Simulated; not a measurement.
Born–Oppenheimer molecular dynamics of Cl$_{4}$FHSi (7 atoms, charge 0, multiplicity 1). It starts at the highest image of a converged band, a first-order saddle point between two minima.

Method: RKS PBE0/def2-SVP.

| Quantity | Value |
| --- | --- |
| ensemble | NVE (velocity Verlet) |
| time step | 0.5 fs |
| steps asked | 200 |
| starting velocities drawn for | 100 K |
| seed | 2537 |

First frame:

```xyz
7
Properties=species:S:1:pos:R:3
Si -0.257 0.035 -0.063
F -0.067 -0.662 1.618
Cl 1.748 0.488 -0.025
Cl -0.880 1.454 -1.432
Cl -0.728 -1.757 -0.912
Cl -2.165 0.653 1.306
H -1.121 -0.210 1.936
```

(1) What does the run give?

(2) What happens to the structure?

(3) How do temperature and energy run in time?

## Answers

(1) The run went to its last step.

```
steps done                                               : 200
time covered                                             : 100 fs
mean temperature over the second half                    : 1462 K
spread of the potential energy over the second half      : 21.1 meV per atom
mean potential energy of the second half above the start : -125.8 meV per atom
```

The conserved energy stayed within 0.0076 meV per atom of its start (net change -0.0017 meV per atom), so the integration is sound. The kinetic energy rose, since the run started high on the potential surface and went downhill. It ends in pieces (Cl3FSi + ClH), so much of that is their flight and rotation, not heat. A run of 0.1 ps of so small a system gives no equilibrium averages. The orbitals stay closed-shell, which can raise the energy where a bond breaks towards radicals; this wasn't checked here.

(2) Between its relaxed ends the band would form Si1–Cl6, F2–H7 and break Si1–F2, Cl6–H7. These pairs go: Si1–Cl6 2.43 → 3.91 Å, F2–H7 1.19 → 3.07 Å, Si1–F2 1.83 → 1.63 Å, Cl6–H7 1.49 → 1.28 Å. In the last frame they stand as before the step (other bonds may differ from the relaxed reactants and products). It ends as Cl3FSi + ClH. Pairs count as bonded within 1.25 times the sum of covalent radii (0.12 Å more for H–H). Another seed would give other details.

(3) 
| time (fs) | T (K) | potential energy less start (eV) | conserved less start (meV/atom) |
| --- | --- | --- | --- |
| 0 | 100 | 0.000 | 0.00 |
| 5 | 87 | 0.008 | 0.00 |
| 10 | 80 | 0.013 | 0.00 |
| 15 | 112 | -0.008 | 0.00 |
| 20 | 184 | -0.054 | 0.00 |
| 25 | 294 | -0.126 | 0.00 |
| 30 | 424 | -0.210 | 0.00 |
| 35 | 539 | -0.283 | 0.00 |
| 40 | 648 | -0.354 | 0.00 |
| 45 | 804 | -0.455 | 0.00 |
| 50 | 957 | -0.554 | 0.00 |
| 55 | 1079 | -0.632 | 0.00 |
| 60 | 1217 | -0.722 | 0.00 |
| 65 | 1379 | -0.827 | 0.00 |
| 70 | 1492 | -0.900 | -0.01 |
| 75 | 1536 | -0.928 | 0.00 |
| 80 | 1591 | -0.964 | 0.00 |
| 85 | 1643 | -0.997 | -0.01 |
| 90 | 1652 | -1.003 | 0.00 |
| 95 | 1681 | -1.022 | 0.00 |
| 100 | 1767 | -1.077 | 0.00 |

Run time: 6.4 min on 2 threads of Intel(R) Xeon(R) 6975P-C (Granite Rapids) (shared host), peak memory 0.31 GiB.
